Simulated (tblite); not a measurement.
Compound: C₆H₁₃NOSi.
SMILES with atom numbers: `[CH3:1]/[N:2]=[CH:3]\[C@H:4]([CH3:5])[C:6](=[O:7])[CH2:8][SiH3:9]` (hydrogens: H10, H11, H12 on C1; H13 on C3; H14 on C4; H15, H16, H17 on C5; H18, H19 on C8; H20, H21, H22 on Si9)

A start from a force field or distance geometry was refined with GFN2-xTB geometry optimisation, gas phase in tblite 0.8.0. Values at the start:

```json
{"coordinate": "C1–N2", "start": "1.448 Å"}
{"coordinate": "C1–H10", "start": "1.097 Å"}
{"coordinate": "N2=C3", "start": "1.268 Å"}
{"coordinate": "C3–C4", "start": "1.474 Å"}
{"coordinate": "C3–H13", "start": "1.099 Å"}
{"coordinate": "C4–C5", "start": "1.517 Å"}
{"coordinate": "C4–C6", "start": "1.488 Å"}
{"coordinate": "C4–H14", "start": "1.100 Å"}
{"coordinate": "C5–H15", "start": "1.104 Å"}
{"coordinate": "C6=O7", "start": "1.222 Å"}
{"coordinate": "C6–C8", "start": "1.469 Å"}
{"coordinate": "C8–Si9", "start": "1.884 Å"}
{"coordinate": "C8–H18", "start": "1.090 Å"}
{"coordinate": "C8–H19", "start": "1.129 Å"}
{"coordinate": "Si9–H20", "start": "1.490 Å"}
{"coordinate": "C1–N2–C3", "start": "116.4°"}
{"coordinate": "N2–C3–C4", "start": "125.3°"}
{"coordinate": "C3–C4–C5", "start": "107.0°"}
{"coordinate": "C4–C6–O7", "start": "117.8°"}
{"coordinate": "C4–C6–C8", "start": "124.3°"}
{"coordinate": "C5–C4–C6", "start": "107.6°"}
{"coordinate": "C6–C8–Si9", "start": "105.8°"}
{"coordinate": "O7–C6–C8", "start": "117.9°"}
```

Q: How do these coordinates change at the GFN2-xTB level?

A: 
```csv
coordinate,GFN2-xTB (Å or °),change
C3–C4,1.514,+0.040
C8–H19,1.090,-0.039
C4–C6,1.524,+0.036
C8–Si9,1.919,+0.035
Si9–H20,1.462,-0.028
C1–N2,1.428,-0.020
C6–C8,1.486,+0.017
N2=C3,1.252,-0.016
C4–C5,1.532,+0.015
C5–H15,1.089,-0.015
C3–H13,1.086,-0.013
C6=O7,1.210,-0.012
C4–H14,1.092,-0.008
C8–H18,1.088,-0.002
C1–H10,1.095,-0.002
C1–N2–C3,125.6,+9.2
C4–C6–C8,116.0,-8.3
N2–C3–C4,130.8,+5.5
O7–C6–C8,122.7,+4.8
C4–C6–O7,121.2,+3.4
C6–C8–Si9,109.1,+3.3
C5–C4–C6,110.1,+2.5
C3–C4–C5,108.4,+1.4
```

The energy falls by 70.5 kJ/mol over 243 L-BFGS steps, the largest force on an atom goes from 1.82 to 0.009 eV/Å, and the atoms move by 1.204 Å rms after alignment. Among the bonds, C3–C4 and C8–H19 change most and about equally (-0.039 to +0.040 Å). Bonds longer at the end by more than 0.005 Å: 5 of 21; shorter: 13. Among the dihedrals that turn most is C4–C6–C8–Si9, from 180° to 88°. Rotational constants go from 2857, 678.2, 628.3 to 1475, 1114, 738.7 MHz.

On Intel Xeon 6975P-C, one thread, no GPU, shared host with 192 logical CPUs at a one-minute load of 19, this took 1.7 s.

Its lowest GFN2-xTB frequency is 12 cm⁻¹, too small to tell a flat minimum from a shallow saddle. One conformer, not necessarily the lowest. 3 starts were optimised and ended at 0.00, 0.90 and 0.94 kcal/mol (GFN2-xTB); the lowest of these is shown.

These are computed values.
